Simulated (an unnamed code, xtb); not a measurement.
One start relaxed at several levels (xtb for GFN2-xTB, else the unnamed code in def2-TZVP; the unnamed code runs restricted): Ge2O4, start arrangement: trigonal prism, atoms in the order Ge-O-O-O-Ge-O.

```xyz
6

Ge     0.2089     1.2667    -0.0760
O     -0.3115     0.1637    -1.2370
O     -0.5136     0.3389     1.1292
O     -1.0340    -0.7641    -0.0317
Ge     1.0853     0.0488     0.6882
O      0.5649    -1.0542    -0.4727
```
Charge 0, spin multiplicity 1.

Bonds are judged by distance (1.2 times the sum of covalent radii, 1.32 for bridging hydrogen, 1.5 where pieces are held stiffly; atoms across a flat four-ring of two O, N, S or halogen bridges, and doubly bridged s-block atoms, are not joined).

```csv
level,first stationary point,lowering from it (kcal/mol),final structure,point group,Ge–O bonds (Å),O–O bonds (Å),lowest mode (cm⁻¹),"rough cost (core-s, shared machine)"
GFN2-xTB,minimum,0.0,"planar, 6 bonds (2 Ge with 2 neighbours, 4 O with 2 neighbours)",C2v,1.795 to 1.802,1.400,74,-
B3LYP (VWN5)-D3(BJ),minimum,0.0,[?],[?],[?],[?],84,600
```

Task: Estimate the withheld B3LYP (VWN5)-D3(BJ) entries.

Result: 
- B3LYP (VWN5)-D3(BJ), final structure: three-dimensional, 6 bonds (2 Ge with 2 neighbours, 4 O with 2 neighbours)
- B3LYP (VWN5)-D3(BJ), point group: Cs
- B3LYP (VWN5)-D3(BJ), Ge–O bonds (Å): 1.801 to 1.848
- B3LYP (VWN5)-D3(BJ), O–O bonds (Å): 1.440

The multiplicity was held at 1; other spin states were not compared, and one may lie lower.
GFN2-xTB: Another start of this set ends 0.97 kcal/mol lower at this level ([O]1[O][Ge]2<-[O]3[O]2->[Ge]13; C2v).
